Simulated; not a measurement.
Molecular dynamics of BClFH$_{2}$N

Input file:

```yaml
crystal:
  periodic: [false, false, false]
  atoms:
    - { symbol: B, position_ang: [0.020949, -0.010736, 0.079484] }
    - { symbol: "N", position_ang: [0.014596, 0.001272, 1.470004] }
    - { symbol: H, position_ang: [-0.842854, -0.072111, 2.000856] }
    - { symbol: H, position_ang: [0.854785, 0.08312, 2.02353] }
    - { symbol: Cl, position_ang: [1.540901, 0.119622, -0.845973] }
    - { symbol: F, position_ang: [-1.120677, -0.121166, -0.607901] }
basis:
  gaussian: { orbitals: def2-SVPD }
hamiltonian:
  xc: b3lyp
md:
  timestep: 2.0
  n_steps: 40
  ensemble: nve
  temperature: 1000.0
  initial_velocities: maxwell_boltzmann
  seed: 306233
```

Run as:

```bash
$ dft run input.yaml --threads 2 --pin off --max-ram 3072MiB --backend cpu --events-out ev --progress --plain --runs-dir out
```

It starts from a relaxed structure.

Output, in part (one step line in 2, the closing report, with atoms numbered from 0):

```
md step     0: t =     0.00 fs  T =  1000.0 K  F+E_penalty+E_count = -17436.07009260 eV  E_kin = 0.517040 eV  conserved = -17435.55305260 eV  (27 SCF iters)
md step     2: t =     4.00 fs  T =   608.5 K  F+E_penalty+E_count = -17435.84900689 eV  E_kin = 0.314644 eV  conserved = -17435.53436274 eV  (30 SCF iters)
md step     4: t =     8.00 fs  T =   445.0 K  F+E_penalty+E_count = -17435.76999290 eV  E_kin = 0.230078 eV  conserved = -17435.53991459 eV  (30 SCF iters)
md step     6: t =    12.00 fs  T =   495.8 K  F+E_penalty+E_count = -17435.79422983 eV  E_kin = 0.256360 eV  conserved = -17435.53786981 eV  (30 SCF iters)
md step     8: t =    16.00 fs  T =   201.2 K  F+E_penalty+E_count = -17435.63122595 eV  E_kin = 0.104008 eV  conserved = -17435.52721798 eV  (31 SCF iters)
md step    10: t =    20.00 fs  T =   308.2 K  F+E_penalty+E_count = -17435.68549843 eV  E_kin = 0.159352 eV  conserved = -17435.52614595 eV  (30 SCF iters)
md step    12: t =    24.00 fs  T =   627.6 K  F+E_penalty+E_count = -17435.85403140 eV  E_kin = 0.324469 eV  conserved = -17435.52956223 eV  (30 SCF iters)
md step    14: t =    28.00 fs  T =   422.1 K  F+E_penalty+E_count = -17435.74026433 eV  E_kin = 0.218250 eV  conserved = -17435.52201391 eV  (31 SCF iters)
md step    16: t =    32.00 fs  T =   574.4 K  F+E_penalty+E_count = -17435.82123309 eV  E_kin = 0.296989 eV  conserved = -17435.52424370 eV  (31 SCF iters)
md step    18: t =    36.00 fs  T =   605.6 K  F+E_penalty+E_count = -17435.84343573 eV  E_kin = 0.313094 eV  conserved = -17435.53034144 eV  (28 SCF iters)
md step    20: t =    40.00 fs  T =   336.3 K  F+E_penalty+E_count = -17435.69537194 eV  E_kin = 0.173895 eV  conserved = -17435.52147660 eV  (31 SCF iters)
md step    22: t =    44.00 fs  T =   386.8 K  F+E_penalty+E_count = -17435.72920957 eV  E_kin = 0.200005 eV  conserved = -17435.52920467 eV  (31 SCF iters)
md step    24: t =    48.00 fs  T =   600.5 K  F+E_penalty+E_count = -17435.84569640 eV  E_kin = 0.310498 eV  conserved = -17435.53519849 eV  (30 SCF iters)
md step    26: t =    52.00 fs  T =   502.3 K  F+E_penalty+E_count = -17435.79536606 eV  E_kin = 0.259684 eV  conserved = -17435.53568214 eV  (31 SCF iters)
md step    28: t =    56.00 fs  T =   598.5 K  F+E_penalty+E_count = -17435.84583409 eV  E_kin = 0.309447 eV  conserved = -17435.53638688 eV  (29 SCF iters)
md step    30: t =    60.00 fs  T =   802.2 K  F+E_penalty+E_count = -17435.96155384 eV  E_kin = 0.414782 eV  conserved = -17435.54677233 eV  (30 SCF iters)
md step    32: t =    64.00 fs  T =   404.3 K  F+E_penalty+E_count = -17435.74105264 eV  E_kin = 0.209043 eV  conserved = -17435.53200957 eV  (29 SCF iters)
md step    34: t =    68.00 fs  T =   474.3 K  F+E_penalty+E_count = -17435.77999009 eV  E_kin = 0.245229 eV  conserved = -17435.53476117 eV  (29 SCF iters)
md step    36: t =    72.00 fs  T =   524.7 K  F+E_penalty+E_count = -17435.80940756 eV  E_kin = 0.271273 eV  conserved = -17435.53813411 eV  (29 SCF iters)
md step    38: t =    76.00 fs  T =   178.3 K  F+E_penalty+E_count = -17435.61005473 eV  E_kin = 0.092213 eV  conserved = -17435.51784201 eV  (30 SCF iters)
md step    40: t =    80.00 fs  T =   401.2 K  F+E_penalty+E_count = -17435.73626769 eV  E_kin = 0.207434 eV  conserved = -17435.52883319 eV  (28 SCF iters)
Total energy: -17435.73650568 eV, -640.7514982171 hartree
Atom 0 at     0.075845     0.008131     0.172113 Å, force    -0.850761    -0.244136    -2.636732 eV/Å
Atom 1 at    -0.068047     0.044453     1.541655 Å, force     0.896249    -1.157946     1.460698 eV/Å
Atom 2 at    -1.032871    -0.087208     1.857830 Å, force     0.454156     0.032191     0.118718 eV/Å
Atom 3 at     0.656052    -0.373293     2.183540 Å, force    -1.082490     1.053325    -0.904502 eV/Å
Atom 4 at     1.535665     0.115944    -0.901992 Å, force    -0.214907    -0.044304     0.970171 eV/Å
Atom 5 at    -1.060586    -0.131857    -0.609805 Å, force     0.797754     0.360870     0.991646 eV/Å
Dipole moment:    -0.056236    -0.141049     0.651096 e Å
```

The run went to its last step. The conserved energy wandered by up to 5.9 meV per atom (net 4.0 meV per atom), which is poor conservation. Over the second half the temperature averaged 0.47 of the 1000 K drawn at the start: a run that starts near a minimum puts about half its kinetic energy into the potential. A step of 2 fs is long for free X–H stretches (periods near 10 fs) and can bias their spread and the temperature. A run of 0.08 ps of so small a system gives no equilibrium averages.

The same pairs are bonded in the first frame and the last. Pairs count as bonded within 1.25 times the sum of covalent radii (0.12 Å more for H–H).

Last frame:

```xyz
6
Properties=species:S:1:pos:R:3
B 0.076 0.008 0.172
N -0.068 0.044 1.542
H -1.033 -0.087 1.858
H 0.656 -0.373 2.183
Cl 1.536 0.116 -0.902
F -1.061 -0.132 -0.610
```

Time of the run: 51 s on 2 threads of Intel(R) Xeon(R) Platinum 8488C (Sapphire Rapids), on a shared host, peak memory 0.22 GiB.
